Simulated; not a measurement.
Two isomers of C2H6ClFGe: A = `C[CH2][GeH]([F])[Cl]`, B = `FC[CH](Cl)[GeH3]`.

Gas-phase electronic energies from the program, PBE0-D4/def2-TZVP geometries. CBS: MP2 limit from def2 TZ/QZ plus the TZ coupled-cluster correction, frozen cores. DFT in def2-TZVPP. For Ge outer-core shells are correlated without core-valence functions, which leaves a few kJ/mol of doubt a bond. Scalar relativity is left out up to krypton. Each species was taken in one conformer, which may not be the lowest.

Problem. Which is lower in electronic energy at CCSD(T)/CBS, and by how much? (An estimate is asked.)

Solution. The program gave: A, by 70.8 kcal/mol.

Problem. Give E(B) − E(A) in kcal/mol with MP2/def2-TZVPP, CCSD(T)/def2-TZVPP, B2PLYP, r2SCAN-D4, PBE-D4, ωB97M-V, HF/def2-TZVPP. (Best estimate.)

Solution. The calculation gave: MP2/def2-TZVPP 73.7, CCSD(T)/def2-TZVPP 70.8, B2PLYP 72.0, r2SCAN-D4 71.1, PBE-D4 67.9, ωB97M-V 70.4, HF/def2-TZVPP 74.5. None reverses the order clearly.

Largest T1 diagnostic: 0.011.

From PBE to PBE0 (25 % exact exchange), in def2-TZVPP and without D4, E(B) − E(A) moves by +1.7 kcal/mol. In def2-TZVPP, CCSD(T) changes the Hartree–Fock value by −3.7 kcal/mol (the triples alone add −0.6 kcal/mol) and MP2 changes it by −0.8 kcal/mol.

Wall times of runs on species here (11 atoms): CCSD(T)/def2-TZVPP single point (2 runs), 4.3 to 4.4 s each on one NVIDIA H100 GPU, with 2 threads; wB97M-V/def2-TZVPP single point (2 runs), 19 to 21 s each on 2 threads. The processor was AMD EPYC 7R13. The hosts and some GPUs were shared, and the program was a development build.
